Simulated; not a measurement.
Consider the redistribution: `BS[SiH](C)Cl` + `C=CS[SiH2]C` → `C[SiH2]S[SiH](C)Cl` + `BSC=C`.

Gas-phase electronic energies from the program, PBE0-D4/def2-TZVP geometries. CCSD(T)/CBS is the MP2 limit (def2-TZVPP, def2-QZVPP) plus CCSD(T) − MP2 in def2-TZVPP, frozen cores. Functionals use def2-TZVPP. Each species was taken in one conformer, which may not be the lowest.

`BS[SiH](C)Cl`:

Z-matrix (Å, degrees):
```
Si
S 1 2.153
Cl 1 2.056 2 106.6
C 1 1.852 2 111.5 3 -119.2
H 1 1.480 2 108.9 3 115.9
B 2 1.773 1 97.3 3 -169.1
H 4 1.092 1 110.4 2 58.0
H 4 1.092 1 110.2 2 -62.1
H 4 1.093 1 110.1 2 178.0
H 6 1.192 2 117.3 1 -178.5
H 6 1.196 2 121.4 1 1.6
```

`C=CS[SiH2]C`:

Cartesian coordinates in Å:
```
C 2.805 -1.335 0.436
C 1.858 -0.469 0.100
S 0.277 -0.955 -0.498
Si -0.896 0.699 0.190
C -2.566 0.574 -0.626
H 2.638 -2.406 0.414
H 3.784 -0.984 0.737
H 2.046 0.600 0.129
H -0.184 1.952 -0.183
H -1.024 0.673 1.672
H -3.208 1.395 -0.297
H -3.057 -0.365 -0.362
H -2.473 0.622 -1.712
```

`C[SiH2]S[SiH](C)Cl`:

Z-matrix (Å, degrees):
```
C
Si 1 1.860
H 1 1.091 2 110.4
H 1 1.092 2 110.5 3 -120.0
H 1 1.094 2 110.2 3 120.1
S 2 2.152 1 111.4 3 62.5
H 2 1.485 1 111.0 3 179.3
H 2 1.487 1 111.2 3 -59.5
Si 6 2.123 2 100.6 1 -94.0
C 9 1.854 6 113.5 2 -70.4
Cl 9 2.069 6 111.2 2 51.4
H 9 1.481 6 105.3 2 166.9
H 10 1.093 9 110.1 6 -178.4
H 10 1.091 9 111.0 6 61.4
H 10 1.093 9 109.6 6 -58.7
```

`BSC=C`:

Cartesian coordinates in Å:
```
B -1.259 0.154 1.684
S 0.392 -0.038 1.121
C 0.273 -0.032 -0.631
C 1.334 -0.164 -1.415
H -2.160 0.254 0.909
H -1.408 0.176 2.865
H -0.730 0.088 -1.027
H 2.334 -0.284 -1.013
H 1.225 -0.156 -2.492
```

(1) Is it downhill or uphill in electronic energy at CCSD(T)/CBS, and by how much? (An estimate is asked.)

(2) What do these levels give: ωB97X-V, PBE0, HF/def2-TZVPP, SCS-MP2/def2-TZVPP, CCSD/def2-TZVPP, MP2/def2-QZVPP? (Best estimate.)

Largest T1 diagnostic among the species: 0.014.

Results:

(1) The program gave: Downhill: ΔE = -6.8 kcal/mol.

(2) The calculation gave: ωB97X-V -6.6, PBE0 -6.2, HF/def2-TZVPP -5.2, SCS-MP2/def2-TZVPP -6.2, CCSD/def2-TZVPP -6.1, MP2/def2-QZVPP -6.9 kcal/mol.

In def2-TZVPP, CCSD(T) changes the Hartree–Fock value by −1.1 kcal/mol (the triples alone add −0.3 kcal/mol) and MP2 changes it by −1.5 kcal/mol. The D4 term adds −1.4 kcal/mol with B3LYP and −0.8 kcal/mol with PBE0; it sums over pairs of atoms, weighted by their polarisabilities, and B3LYP, whose exchange is more repulsive, gets the larger term.

B3LYP here is the variant with VWN-RPA as its local correlation; programs differ in this.

Wall times of runs on species here (9 to 15 atoms): PBE0-D4/def2-TZVPP single point (4 runs), 2.6 to 7.5 s each on 2 to 4 threads, plus one NVIDIA H100 GPU for one of the runs; MP2/def2-QZVPP single point (4 runs), 15 to 30 s each on 2 to 4 threads, plus one NVIDIA H100 GPU for one of the runs; PBE0-D4/def2-TZVP relaxation (4 runs), 20 to 75 s each on 2 to 4 threads, plus one NVIDIA H100 GPU for one of the runs; PBE0-D4/def2-TZVP vibrational analysis (3 runs), 1.8 to 3.3 min each on 2 to 4 threads. They ran on various AMD EPYC and Arm Neoverse processors (where recorded). Some hosts and some GPUs were shared, so the times are rough. The program was a development build.
